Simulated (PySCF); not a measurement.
Spectrum to structure. Method: PySCF 2.14.0, density-fitted response routines, TDDFT PBE0/def2-SVPD, vertical, gas phase, core orbitals frozen in the response. Geometries: GFN2-xTB, one conformer each.

```json
{"state": "S1", "λ (nm)": "238.5", "f": "0.021"}
{"state": "S2", "λ (nm)": "224.0", "f": "0.0002"}
{"state": "S3", "λ (nm)": "208.4", "f": "0.028"}
{"state": "S4", "λ (nm)": "199.1", "f": "0.017"}
{"state": "S5", "λ (nm)": "194.7", "f": "0.0097"}
{"state": "S6", "λ (nm)": "193.9", "f": "0.0046"}
{"state": "S7", "λ (nm)": "192.8", "f": "0.016"}
{"state": "S8", "λ (nm)": "184.8", "f": "0.015"}
```

Task: Which candidate is it? All have the formula C5H8N2Si.
A. `N#CCC[C@H]([SiH3])C#N`
B. `CC1=C([SiH3])C=NN=C1`
C. `C#CCNC[SiH2]C#N`
D. `C=N[SiH2]n1cccc1`

Result: C. Its S1 lies at 5.20 eV; the nearest of the others has S1 at 3.96 eV. S1 is HOMO→LUMO (96%). Löwdin shares by element: HOMO nitrogen 53% or more, carbon 17% or more, silicon 8% (atoms not listed hold the other 22%); LUMO carbon 30% or more, nitrogen 21% or more, silicon 21% (atoms not listed hold the other 27%). At the same level the other candidates give, for their lowest levels:
- `N#CCC[C@H]([SiH3])C#N`: 168 nm (f 0.004); 161 nm (f 0.057); 159 nm (f 0.011); 158 nm (f 0.011); 155 nm (f 0.004); T1 6.29 eV; HOMO -9.01, LUMO -0.30 eV
- `C=N[SiH2]n1cccc1`: 313 nm (f 0.001); 302 nm (f 0.001); 250 nm (f 0.013); 226 nm (f 0.004); 212 nm (f 0.006); T1 3.39 eV; HOMO -6.09, LUMO -1.22 eV
- `Cc1cnncc1[SiH3]`: 382 nm (f 0.004); 316 nm (f 0.000); 222 nm (f 0.029); 220 nm (f 0.000); 212 nm (f 0.003); T1 2.53 eV; HOMO -6.52, LUMO -1.64 eV

The values belong to the conformer `[CH:1]#[C:2][CH2:3][NH:4][CH2:5][SiH2:6][C:7]#[N:8]`: C2–C3–N4–C5 -78°, C3–N4–C5–Si6 65°, N4–C5–Si6–C7 44°.
Triplets come from the Tamm–Dancoff approximation.

Timing: 4 timed runs behind this (TDDFT PBE0/def2-SVPD; inputs of 16 atoms) took 53 s to 2 min of wall time each, on one thread of Arm Neoverse N1 or Arm Neoverse V2 (where recorded). Some hosts were shared with other jobs.
